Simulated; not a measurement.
Q: U LII, configuration [Kr] 4d5 (the NIST ground configuration). All-electron calculation, Dirac Kohn-Sham, PBE, spin-unpolarised, spherical densities, point nucleus; open shells are shared between the two j in proportion to 2j + 1. Program: a radial shooting solver on a logarithmic mesh with Libxc functionals.

Spin-orbit splittings of the eigenvalues, e(l+1/2) - e(l-1/2), with zeta = 2 splitting/(2l+1) and mean radii in bohr:

| shell | occ. | splitting (eV) | zeta (eV) | <r> j=l-1/2 | <r> j=l+1/2 |
|---|---|---|---|---|---|
| 2p | 6 | 3832 | 2555 | 0.04574 | 0.05596 |
| 3p | 6 | 905.0 | 603.3 | 0.1368 | 0.1543 |
| 3d | 10 | 184.7 | 73.89 | 0.1330 | 0.1381 |
| 4p | 6 | ? | ? | 0.2913 | 0.3178 |
| 4d | 5 | 59.50 | 23.80 | 0.3050 | 0.3122 |

Estimate the 4p splitting.

A: 292.4 eV (zeta = 194.9 eV).

Time and hardware: the run behind this took 0.1 s on one thread (processor not recorded).
